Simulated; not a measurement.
Reactions of `CC(O)O[SiH3]`.

Calculated with an electronic-structure code (gas phase, PBE0-D4/def2-TZVP geometries, no zero-point term in ΔE). CBS: MP2 limit from def2 TZ/QZ plus the TZ coupled-cluster correction, frozen cores. This one scheme is used for every species. Functionals use def2-TZVPP. Triplets are unrestricted, without spin–orbit coupling. Each species was taken in one conformer, which may not be the lowest.

```tsv
reaction	CCSD(T)/CBS(def2) (kJ/mol)
`CC(O)O[SiH3]` + `[OH][Al]([F])[F]` → `[F][Al]([F])[O][SiH3]` + `CC(O)O`	-30
`CC(O)O[SiH3]` → `CC(O)O` + `[SiH2]`	312
`CC(O)O[SiH3]` + `CSCS` → `CSC([SiH3])S` + `CC(O)O`	?
`CC(O)O[SiH3]` → `OCOC[SiH3]`	?
`CC(O)O[SiH3]` → `[CH2]` (triplet) + `OCO[SiH3]`	460
`CC(O)O[SiH3]` → `C[SiH2]C(O)O`	84
`CC(O)O[SiH3]` + `O[SiH](O)[SiH3]` → `CO[SiH](O)[SiH3]` + `OCO[SiH3]`	?
`CC(O)O[SiH3]` + `CNCF` → `CN([SiH3])CF` + `CC(O)O`	36
`CC(O)O[SiH3]` + NH₃ → `NC(O)O[SiH3]` + CH₄	-3
`CC(O)O[SiH3]` + BH₃ → `BC(C)O[SiH3]` + H₂O	-43
```

Question: Fill in the missing values. (Best estimate.)

Answer: The calculation gave: `CC(O)O[SiH3]` + `CSCS` → `CSC([SiH3])S` + `CC(O)O`: +85.4 kJ/mol; `CC(O)O[SiH3]` → `OCOC[SiH3]`: +164.6 kJ/mol; `CC(O)O[SiH3]` + `O[SiH](O)[SiH3]` → `CO[SiH](O)[SiH3]` + `OCO[SiH3]`: +79.8 kJ/mol.

Largest T1 diagnostic: 0.014, for `[SiH2]`.

Wall-clock times of runs on species here: CCSD(T)/def2-TZVPP single point (21 runs), 0.3 s to 5.9 min each. They ran on 2 to 4 threads of various AMD EPYC, Arm Neoverse and Intel Xeon processors (where recorded), plus one NVIDIA H100 GPU for 2 of the runs. Some shared hosts and GPUs; development build.
